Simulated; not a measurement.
Start from `FC(F)(F)C[O][Ti]([F])([F])[F]` and change one atom or group to get `C[O][SnH]([CH3])[O]CC(F)(F)F`.

PBE0-D4/def2-TZVP geometries, multiplicity 1. Each molecule was computed in one conformer, which needn't be the lowest.

Elements past krypton have def2 core potentials. Scalar relativity is left out up to krypton.

| property | `FC(F)(F)C[O][Ti]([F])([F])[F]` |
| --- | --- |
| size of the dipole moment (ωB97M-V/def2-TZVPP) / D | 2.64 |
| HOMO–LUMO gap (B3LYP/def2-TZVPP) / eV | 6.85 |
| size of the dipole moment (PBE/def2-TZVPP) / D | 2.62 |
| HOMO energy (PBE0/def2-TZVPP) / eV | -10.00 |
| HOMO–LUMO gap (PBE/def2-TZVPP) / eV | 4.83 |
| LUMO energy (PBE0/def2-TZVPP) / eV | -2.61 |

Q: Give the same properties after the change, and the shifts. (Best estimate.)

A: Computed: 
```tsv
property	`C[O][SnH]([CH3])[O]CC(F)(F)F`	shift
size of the dipole moment (ωB97M-V/def2-TZVPP) / D	2.57	-0.07
HOMO–LUMO gap (B3LYP/def2-TZVPP) / eV	6.97	0.12
size of the dipole moment (PBE/def2-TZVPP) / D	2.50	-0.12
HOMO energy (PBE0/def2-TZVPP) / eV	-7.77	2.23
HOMO–LUMO gap (PBE/def2-TZVPP) / eV	5.00	0.17
LUMO energy (PBE0/def2-TZVPP) / eV	-0.23	2.38
```

With PBE0 the HOMO rises by 2.23 eV and the LUMO rises by 2.38 eV, so the gap widens by about 0.15 eV. PBE moves the HOMO by 2.11 eV and ωB97M-V by 2.20 eV. Dipoles are sizes alone; their direction can turn.

B3LYP here is the variant with VWN-RPA as its local correlation; programs differ in this.

Positive LUMOs are unbound, so they and the gaps depend on the basis.

Wall-clock times of runs on species here (12 to 19 atoms): PBE0-D4/def2-TZVPP single point (2 runs), 2.8 to 8 s each on one NVIDIA H100 GPU, with 4 to 6 threads; PBE0-D4/def2-TZVP vibrational analysis, 2.1 min on one NVIDIA H100 GPU, with 4 threads. The processor was AMD EPYC 7R13 (where recorded). Some hosts and some GPUs were shared, so the times are rough. The program was a development build.
